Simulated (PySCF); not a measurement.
# Telling isomers of C$_{6}$H$_{16}$N$_{2}$Si apart by NMR

- PBE0/pcSseg-1 with gauge-including orbitals
- geometry from GFN2-xTB
- program: PySCF
- single conformer, isolated molecule, non-relativistic Hamiltonian, rapidly exchanging positions averaged

References, each an isolated molecule treated in the same way: $^{1}$H, $^{13}$C against TMS. Where no couplings were computed, multiplicities follow the n + 1 count of equivalent neighbours, and m marks all less simple cases (inequivalent or close neighbours, rings, F or P nearby). Shifts are as computed. Against solution values, carbons near 30 ppm lie about +3 ppm off and those near 130 ppm about +5 ppm. Of 1211 compounds with measured shifts, 218 miss one by over three times the rms of a fit or turn the order of signals round; such compounds aren't used in these exercises. OH and NH positions are gas-phase values without hydrogen bonding to other molecules.

(1) Tabulate the signals of `C/C(=N\N[SiH3])C(C)(C)C`, `CN([SiH3])N1CCCCC1` and their relative energies.

(2) What is the quickest way to tell C/C(=N\N[SiH3])C(C)(C)C from CN([SiH3])N1CCCCC1?

Results:

(1) 
```json
{"SMILES": "C/C(=N\\N[SiH3])C(C)(C)C", "carbon types": "2×C 4×CH3", "δC": "150.8, 40.9, 29.6, 9.1", "δH": "4.83 (s, 3H), 4.43 (br s, 1H), 1.70 (s, 3H), 1.11 (s, 9H)", "E rel. (kcal/mol)": "0.0"}
{"SMILES": "CN([SiH3])N1CCCCC1", "carbon types": "5×CH2 1×CH3", "δC": "57.6, 43.5, 31.7, 28.3", "δH": "4.55 (s, 3H), 2.80 (s, 3H), 2.74 (m, 4H), 1.64 (m, 4H), 1.29 (m, 2H)", "E rel. (kcal/mol)": "6.1"}
```

Energies are electronic energies at PBE0/pcSseg-1 on these geometries, without zero-point or thermal terms, each for the one conformer computed, which needn't be the lowest.

(2) Both give the same number of carbon signals, but DEPT or the intensities differ. The first has a C=N carbon (C) at 150.8 ppm, the second an sp3 CH2 bonded to N at 57.6 ppm.

Cost: of two timed runs behind this (PBE0/pcSseg-1 NMR shielding; inputs of 25 atoms), the shorter needed 42 s of wall time and the longer 53 s, on one thread of Arm Neoverse V1 or Intel Xeon 6975P-C. The hosts were shared with other jobs, which can slow a run.
